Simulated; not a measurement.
`[OH][SnH]1[CH2][SiH2]1` and `O[C@H]1[SiH2][Sn@H]1[OH]` differ in one atom or group.

PBE0-D4/def2-TZVP geometries, multiplicity 1. Each molecule was computed in one conformer, which needn't be the lowest.

Elements past krypton have def2 core potentials.

| property | `[OH][SnH]1[CH2][SiH2]1` |
| --- | --- |
| LUMO energy (ωB97M-V/def2-TZVPP) / eV | 0.46 |
| LUMO energy (PBE0/def2-TZVPP) / eV | -1.28 |
| size of the dipole moment (ωB97M-V/def2-TZVPP) / D | 2.00 |
| size of the dipole moment (PBE/def2-TZVPP) / D | 1.63 |
| size of the dipole moment (B3LYP/def2-TZVPP) / D | 1.92 |
| HOMO energy (PBE/def2-TZVPP) / eV | -5.26 |

Q: What does the change do to each property? (Estimate.)

A: The calculation gave: 
```json
{"property": "LUMO energy (ωB97M-V/def2-TZVPP) / eV", "`O[C@H]1[SiH2][Sn@H]1[OH]`": "0.56", "shift": "0.10"}
{"property": "LUMO energy (PBE0/def2-TZVPP) / eV", "`O[C@H]1[SiH2][Sn@H]1[OH]`": "-1.19", "shift": "0.09"}
{"property": "size of the dipole moment (ωB97M-V/def2-TZVPP) / D", "`O[C@H]1[SiH2][Sn@H]1[OH]`": "1.44", "shift": "-0.56"}
{"property": "size of the dipole moment (PBE/def2-TZVPP) / D", "`O[C@H]1[SiH2][Sn@H]1[OH]`": "1.31", "shift": "-0.32"}
{"property": "size of the dipole moment (B3LYP/def2-TZVPP) / D", "`O[C@H]1[SiH2][Sn@H]1[OH]`": "1.42", "shift": "-0.50"}
{"property": "HOMO energy (PBE/def2-TZVPP) / eV", "`O[C@H]1[SiH2][Sn@H]1[OH]`": "-4.96", "shift": "0.30"}
```

With PBE0 the HOMO rises by 0.22 eV and the LUMO rises by 0.09 eV, so the gap narrows by about 0.13 eV. PBE moves the HOMO by 0.30 eV and ωB97M-V by 0.19 eV. Dipoles are sizes alone; their direction can turn.

Positive LUMOs are unbound, so they and the gaps depend on the basis.

B3LYP here is the variant with VWN-RPA as its local correlation; programs differ in this.

Wall-clock times of runs on species here (10 to 11 atoms): PBE0-D4/def2-TZVPP single point (2 runs), 3 to 4.3 s each; B97M-V/def2-TZVPP single point, 9.5 s; wB97M-V/def2-TZVPP single point (2 runs), 12 to 17 s each; PBE0-D4/def2-TZVP relaxation (2 runs), 50 to 51 s each; PBE0-D4/def2-TZVP vibrational analysis, 2.2 min. They ran on 4 threads of Arm Neoverse V1. The hosts were shared, so the times are rough. The program was a development build.
